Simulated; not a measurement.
Neutral sulfur, configuration [Ne] 3s2 3p3 4p1 (not the ground configuration). All-electron calculation, non-relativistic Kohn-Sham, exchange-only B88, spin-polarised, spherical densities, point nucleus; open shells are filled with parallel spins first. Program: a radial shooting solver on a logarithmic mesh with Libxc functionals.

Unscreened Slater integrals over Kohn-Sham orbitals (eV). They are taken over the spin-up orbitals. Empty in this configuration: 4s.

integral,value
"F0(4p,4p)",3.2543
"F2(4p,4p)",1.7446
"F0(4p,3p)",4.2254
"F2(4p,3p)",0.64809
"G0(4p,3p)",0.15441
"G2(4p,3p)",0.17610
"F0(4p,3s)",4.2598
"G1(4p,3s)",0.21056
"F0(4p,2p)",4.4430
"F2(4p,2p)",0.15631
"G0(4p,2p)",0.056655
"G2(4p,2p)",0.057386
"F0(4p,4s)",3.6458
"G1(4p,4s)",2.2142
"F0(3p,3p)",13.006
"F2(3p,3p)",6.5514
"F0(3p,3s)",13.882
"G1(3p,3s)",9.1647
"F0(3p,2p)",17.780
"F2(3p,2p)",2.9058
"G0(3p,2p)",1.1639
"G2(3p,2p)",1.1525
"F0(3p,4s)",5.5463
"G1(3p,4s)",0.37020
"F0(3s,3s)",14.956
"F0(3s,2p)",19.907
"G1(3s,2p)",1.4551
"F0(3s,4s)",5.6108
"G0(3s,4s)",0.22751
"F0(2p,2p)",56.367
"F2(2p,2p)",26.062
"F0(2p,4s)",5.9489
"G1(2p,4s)",0.10609
"F0(4s,4s)",4.3062

Derived for the open shells (J is the average intra-shell exchange parameter used in DFT+U). 3p: J = F2/5 = 1.310 eV. 4p: J = F2/5 = 0.3489 eV.

Run time: the run behind this took 0.2 s (wall time) on one thread (processor not recorded).
